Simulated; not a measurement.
Species: Lr89+. Configuration: [Ne] 3s2 3p2. All-electron calculation, Dirac Kohn-Sham, BLYP, spin-unpolarised, spherical densities, finite nucleus; open shells fill j = l - 1/2 first; Fermi nuclear charge, rms radius 5.95 fm (estimated from 0.836 A^(1/3) + 0.57 fm). Program: a radial shooting solver on a logarithmic mesh with Libxc functionals.

Unscreened Slater integrals over Kohn-Sham orbitals (hartree). Large and small components are both included. Empty in this configuration: 3p3/2.

integral,value
"F0(3p1/2,3p1/2)",8.4464
"F0(3p1/2,3s1/2)",8.0605
"G1(3p1/2,3s1/2)",4.7811
"F0(3p1/2,2p3/2)",10.835
"G2(3p1/2,2p3/2)",1.2635
"F0(3p1/2,2p1/2)",11.605
"G0(3p1/2,2p1/2)",1.5485
"F0(3p1/2,3p3/2)",7.7370
"G2(3p1/2,3p3/2)",3.3796
"F0(3s1/2,3s1/2)",7.7640
"F0(3s1/2,2p3/2)",10.032
"G1(3s1/2,2p3/2)",1.0776
"F0(3s1/2,2p1/2)",10.609
"G1(3s1/2,2p1/2)",1.0870
"F0(3s1/2,3p3/2)",7.4655
"G1(3s1/2,3p3/2)",4.7061
"F0(2p3/2,2p3/2)",18.798
"F2(2p3/2,2p3/2)",8.9064
"F0(2p3/2,2p1/2)",21.123
"G2(2p3/2,2p1/2)",8.1794
"F0(2p3/2,3p3/2)",9.5713
"F2(2p3/2,3p3/2)",2.5953
"G0(2p3/2,3p3/2)",1.0681
"G2(2p3/2,3p3/2)",1.1646
"F0(2p1/2,2p1/2)",25.020
"F0(2p1/2,3p3/2)",10.099
"G2(2p1/2,3p3/2)",1.1272
"F0(3p3/2,3p3/2)",7.2252
"F2(3p3/2,3p3/2)",3.5363

Timing: the run behind this needed 0.05 s on one thread (processor not recorded).
